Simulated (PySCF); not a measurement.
A species of formula C7H9N3Si has this rotational fingerprint, computed with PBE0/pcSseg-1 in PySCF (dipole) on a GFN2-xTB geometry, gas phase:

* Rotational constants: A = 2069, B = 643.5, C = 495.1 MHz
* Dipole components: |μa| = 1.89 D, |μb| = 3.22 D, |μc| = 0.01 D
* Inertial defect: -8.98 u·Å²
* κ: -0.81

Question: Which candidate fits, each taken in the one conformer that was computed?
A. `Cn1nnc2ccc([SiH3])cc21`
B. `CC1=C([SiH3])C=CC2=CN=NN21`
C. `CC1=CC=CC2=C([SiH3])N=NN12`
D. `CC1=C(C#N)C(C)=C([SiH3])N=N1`
E. `Cc1cc([SiH3])c2c(c1)n[nH]n2`

Answer: A. It is Cn1nnc2ccc([SiH3])cc21, an asymmetric top. The candidates at the same level (rigid rotor, commonest isotopes):

```json
{"SMILES": "Cc1cc([SiH3])c2n[nH]nc2c1", "A (MHz)": "1122", "B (MHz)": "1040", "C (MHz)": "544.8", "μa (D)": "0.71", "μb (D)": "0.16", "μc (D)": "0.00", "Δ (u·Å²)": "-8.95", "point group": "–", "rotor": "asymmetric top"}
{"SMILES": "Cc1cccc2c([SiH3])nnn12", "A (MHz)": "2005", "B (MHz)": "734.2", "C (MHz)": "542.5", "μa (D)": "2.93", "μb (D)": "3.38", "μc (D)": "0.03", "Δ (u·Å²)": "-8.83", "point group": "near Cs", "rotor": "asymmetric top"}
{"SMILES": "Cc1c([SiH3])ccc2cnnn12", "A (MHz)": "2188", "B (MHz)": "725.7", "C (MHz)": "550.3", "μa (D)": "3.49", "μb (D)": "2.22", "μc (D)": "0.05", "Δ (u·Å²)": "-8.93", "point group": "–", "rotor": "asymmetric top"}
{"SMILES": "Cn1nnc2ccc([SiH3])cc21", "A (MHz)": "2069", "B (MHz)": "643.5", "C (MHz)": "495.1", "μa (D)": "1.89", "μb (D)": "3.22", "μc (D)": "0.01", "Δ (u·Å²)": "-8.98", "point group": "–", "rotor": "asymmetric top"}
{"SMILES": "Cc1nnc([SiH3])c(C)c1C#N", "A (MHz)": "1648", "B (MHz)": "730.4", "C (MHz)": "512.3", "μa (D)": "1.58", "μb (D)": "1.51", "μc (D)": "0.05", "Δ (u·Å²)": "-12.04", "point group": "near Cs", "rotor": "asymmetric top"}
```

`Cc1cc([SiH3])c2n[nH]nc2c1` has B 62 % too high; `Cc1cccc2c([SiH3])nnn12` has B 14 % too high; `Cc1c([SiH3])ccc2cnnn12` has B 13 % too high; `Cc1nnc([SiH3])c(C)c1C#N` has A 20 % too low. No structure here is proved a minimum.

Cost: 5 timed runs behind this (PBE0/pcSseg-1 NMR shielding; inputs of 20 atoms) needed 47 s to 3.1 min of wall time each (median 60 s), on one thread of Arm Neoverse V2 (where recorded). Some hosts were shared with other jobs, which can slow a run.
